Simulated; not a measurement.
Au6+, 73 electrons, occupied as [Kr] 4d10 4f14 5s2 5p(1/2: 1, 3/2: 4) 5d(3/2: 4, 5/2: 2) (not the ground configuration). Calculated with a radial shooting solver on a logarithmic mesh with Libxc functionals: Dirac Kohn-Sham, relativistic LDA (MacDonald-Vosko exchange, VWN5 correlation), spin-unpolarised, spherical densities, finite nucleus; Fermi nuclear charge, rms radius 5.4371 fm.

Unscreened Slater integrals over Kohn-Sham orbitals (hartree). Large and small components are both included.

| integral | value |
|---|---|
| F0(5d5/2,5d5/2) | 0.69046 |
| F2(5d5/2,5d5/2) | 0.36817 |
| F4(5d5/2,5d5/2) | 0.24858 |
| F0(5d5/2,5d3/2) | 0.69849 |
| F2(5d5/2,5d3/2) | 0.37203 |
| G2(5d5/2,5d3/2) | 0.37153 |
| G4(5d5/2,5d3/2) | 0.25085 |
| F0(5d5/2,5p3/2) | 0.75572 |
| F2(5d5/2,5p3/2) | 0.39125 |
| G1(5d5/2,5p3/2) | 0.48243 |
| G3(5d5/2,5p3/2) | 0.30227 |
| F0(5d5/2,5p1/2) | 0.77656 |
| G3(5d5/2,5p1/2) | 0.28110 |
| F0(5d3/2,5d3/2) | 0.70691 |
| F2(5d3/2,5d3/2) | 0.37654 |
| F0(5d3/2,5p3/2) | 0.76706 |
| F2(5d3/2,5p3/2) | 0.40045 |
| G1(5d3/2,5p3/2) | 0.49969 |
| G3(5d3/2,5p3/2) | 0.31307 |
| F0(5d3/2,5p1/2) | 0.78924 |
| G1(5d3/2,5p1/2) | 0.47098 |
| F0(5p3/2,5p3/2) | 0.84991 |
| F2(5p3/2,5p3/2) | 0.46027 |
| F0(5p3/2,5p1/2) | 0.88284 |
| G2(5p3/2,5p1/2) | 0.46550 |
| F0(5p1/2,5p1/2) | 0.92178 |

Cost: the calculation behind this took 0.4 s of wall time on one thread (processor not recorded).
